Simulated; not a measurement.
Born–Oppenheimer molecular dynamics of Cl$_{2}$FGeH (5 atoms, charge 0, multiplicity 1). It starts from a relaxed structure.

The calculation used RKS PBE/def2-SVP.

* ensemble: NVE (velocity Verlet)
* time step: 1 fs
* steps asked: 250
* starting velocities drawn for: 1000 K
* seed: 831149

Frames 5 fs apart, positions in Å, forces in eV/Å.

Velocities at 150 fs (Å/ps):

```
Ge -0.64 -1.95 -2.87
F 6.52 1.66 2.62
Cl -3.77 2.11 4.21
Cl 1.56 1.82 -0.31
H 0.35 -28.78 20.65
```

```xyz
5
Properties=species:S:1:pos:R:3:forces:R:3 time_fs=150 energy_less_start_eV=0.147 T=622
Ge 0.033 -0.012 -0.019 -0.57 -0.63 0.28
F -0.213 0.053 1.744 0.59 0.01 -0.80
Cl 2.064 0.039 -0.825 -0.41 0.02 0.49
Cl -0.977 1.765 -0.710 0.06 -0.12 -0.05
H -0.651 -1.395 -0.420 0.33 0.72 0.07
5
Properties=species:S:1:pos:R:3:forces:R:3 time_fs=155 energy_less_start_eV=0.146 T=626
Ge 0.029 -0.023 -0.033 -0.63 -0.31 1.08
F -0.176 0.061 1.751 0.55 0.05 -1.11
Cl 2.045 0.049 -0.802 -0.08 0.01 0.28
Cl -0.969 1.774 -0.712 0.04 -0.30 -0.05
H -0.607 -1.434 -0.315 0.12 0.55 -0.21
5
Properties=species:S:1:pos:R:3:forces:R:3 time_fs=160 energy_less_start_eV=0.174 T=556
Ge 0.022 -0.034 -0.043 -0.13 1.31 1.60
F -0.133 0.071 1.745 0.44 0.05 -1.08
Cl 2.024 0.060 -0.778 0.28 0.00 0.08
Cl -0.960 1.780 -0.714 0.03 -0.42 -0.04
H -0.549 -1.380 -0.262 -0.62 -0.95 -0.56
5
Properties=species:S:1:pos:R:3:forces:R:3 time_fs=165 energy_less_start_eV=0.110 T=718
Ge 0.015 -0.043 -0.048 -0.93 -0.13 1.04
F -0.085 0.080 1.725 0.27 -0.04 -0.76
Cl 2.006 0.071 -0.753 0.63 -0.03 -0.09
Cl -0.952 1.784 -0.716 -0.03 -0.43 -0.03
H -0.601 -1.466 -0.325 0.05 0.62 -0.17
5
Properties=species:S:1:pos:R:3:forces:R:3 time_fs=170 energy_less_start_eV=0.081 T=794
Ge 0.005 -0.051 -0.049 -1.05 -0.14 0.22
F -0.032 0.089 1.695 0.09 -0.13 -0.10
Cl 1.992 0.081 -0.728 0.87 -0.08 -0.20
Cl -0.944 1.785 -0.719 -0.09 -0.38 -0.02
H -0.654 -1.443 -0.432 0.18 0.73 0.10
5
Properties=species:S:1:pos:R:3:forces:R:3 time_fs=175 energy_less_start_eV=0.102 T=740
Ge -0.008 -0.059 -0.050 -0.20 1.50 -0.23
F 0.021 0.097 1.665 -0.06 -0.21 0.69
Cl 1.983 0.091 -0.705 0.94 -0.15 -0.26
Cl -0.936 1.783 -0.721 -0.14 -0.25 0.01
H -0.686 -1.287 -0.530 -0.53 -0.88 -0.20
5
Properties=species:S:1:pos:R:3:forces:R:3 time_fs=180 energy_less_start_eV=0.138 T=647
Ge -0.022 -0.063 -0.051 -0.66 0.48 -1.34
F 0.073 0.102 1.643 -0.19 -0.28 1.23
Cl 1.981 0.100 -0.684 0.86 -0.25 -0.31
Cl -0.929 1.779 -0.724 -0.22 -0.06 0.00
H -0.806 -1.270 -0.650 0.21 0.11 0.41
5
Properties=species:S:1:pos:R:3:forces:R:3 time_fs=185 energy_less_start_eV=0.192 T=508
Ge -0.038 -0.065 -0.057 -0.55 0.17 -1.38
F 0.123 0.103 1.636 -0.31 -0.32 1.14
Cl 1.985 0.107 -0.665 0.65 -0.33 -0.35
Cl -0.924 1.776 -0.727 -0.31 0.12 -0.03
H -0.890 -1.253 -0.683 0.52 0.36 0.62
5
Properties=species:S:1:pos:R:3:forces:R:3 time_fs=190 energy_less_start_eV=0.196 T=499
Ge -0.056 -0.066 -0.067 0.93 1.44 0.08
F 0.170 0.100 1.643 -0.47 -0.34 0.47
Cl 1.993 0.112 -0.648 0.33 -0.38 -0.38
Cl -0.921 1.773 -0.729 -0.38 0.25 -0.08
H -0.877 -1.187 -0.589 -0.41 -0.98 -0.09
5
Properties=species:S:1:pos:R:3:forces:R:3 time_fs=195 energy_less_start_eV=0.180 T=537
Ge -0.071 -0.064 -0.077 0.85 0.33 0.70
F 0.210 0.093 1.656 -0.65 -0.31 -0.24
Cl 2.003 0.114 -0.634 0.04 -0.40 -0.42
Cl -0.920 1.771 -0.733 -0.47 0.31 -0.15
H -0.921 -1.292 -0.491 0.23 0.07 0.12
5
Properties=species:S:1:pos:R:3:forces:R:3 time_fs=200 energy_less_start_eV=0.263 T=325
Ge -0.084 -0.060 -0.085 0.97 -0.53 1.33
F 0.242 0.082 1.666 -0.79 -0.22 -0.72
Cl 2.014 0.114 -0.623 -0.20 -0.39 -0.46
Cl -0.923 1.772 -0.737 -0.53 0.32 -0.20
H -0.923 -1.396 -0.374 0.55 0.82 0.05
5
Properties=species:S:1:pos:R:3:forces:R:3 time_fs=205 energy_less_start_eV=0.308 T=209
Ge -0.092 -0.057 -0.088 2.23 0.82 1.93
F 0.264 0.069 1.668 -0.85 -0.08 -0.83
Cl 2.023 0.111 -0.615 -0.41 -0.36 -0.49
Cl -0.929 1.775 -0.743 -0.52 0.23 -0.19
H -0.823 -1.349 -0.253 -0.46 -0.61 -0.41
```

Of the whole run (250 fs, mean temperature of the second half 500 K): The conserved energy stayed within 0.39 meV per atom of its start (net change 0.038 meV per atom), so the integration is sound. Over the second half the temperature averaged 0.50 of the 1000 K drawn at the start: a run that starts near a minimum puts about half its kinetic energy into the potential. A run of 0.25 ps of so small a system gives no equilibrium averages.

Run time: 4.6 min on 2 threads of Arm Neoverse V1 (shared host), peak memory 0.12 GiB.
